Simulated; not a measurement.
PBE against PBE0 for [SnCl2]+. Each level is taken at its own relaxed geometries (where no basis is named, def2-TZVP with def2 ECPs; DFT functionals carry a dispersion term only where D3 is named).

The structure compared is the lowest at PBE0 among those that both levels reach and that pass the checks made (modes over 15 cm⁻¹, clear bonding, no singlet with degenerate open orbitals and, where defined, T1 under 0.022 for singlets or 0.03 for open shells and <S²> within 0.1 of the pure value). Its geometry at PBE0:

```xyz
3

Sn     0.0167    -0.0098     0.7577
Cl     1.2375     1.5278    -0.3867
Cl    -1.2542    -1.5181    -0.3710
```
Charge +1, spin multiplicity 2.

```tsv
quantity	PBE	r2SCAN	B3LYP (VWN5)	PBE0
mean Cl–Sn bond of the doublet (Å)	___	2.278	2.307	2.272
highest mode of the doublet (cm⁻¹)	___	396	367	401
harmonic zero-point energy of the doublet (kcal/mol)	___	1.22	1.13	1.23
```

**Question.** Estimate the withheld PBE values from the levels shown.

**Answer.** 
- mean Cl–Sn bond of the doublet (Å), PBE: 2.308
- highest mode of the doublet (cm⁻¹), PBE: 369
- harmonic zero-point energy of the doublet (kcal/mol), PBE: 1.13

PBE − PBE0: mean Cl–Sn bond of the doublet (Å) +0.036; highest mode of the doublet (cm⁻¹) -32; harmonic zero-point energy of the doublet (kcal/mol) -0.10.

Open shells are unrestricted. Only some starts were tried; other isomers or loose complexes may lie lower. Multiplicity 4 is left out (unconverged or unlike at the two levels, or too high above the lowest end found). Modes are matched by rank, not by symmetry. The multiplicity alone is fixed; the levels may sit in different spatial states. 

PBE0 is itself an approximate functional, so these are differences between two approximations. Differences are taken before rounding.
Like structures have the same bonds, angles within 12° and torsions within 30°; open shells and d-metal species must also agree within 0.045 Å and 12 % in the top mode, and such a diatomic may not be both longer by over 0.015 Å and stiffer by over 3 % at one level, to screen out the grossest mismatches of electronic state.
Spin–orbit coupling is left out, which matters for heavy atoms.
Bonds are judged by distance (1.2 times the sum of covalent radii, 1.32 for bridging hydrogen, 1.5 where pieces are held stiffly; atoms across a flat four-ring of two O, N, S or halogen bridges, and doubly bridged s-block atoms, are not joined).
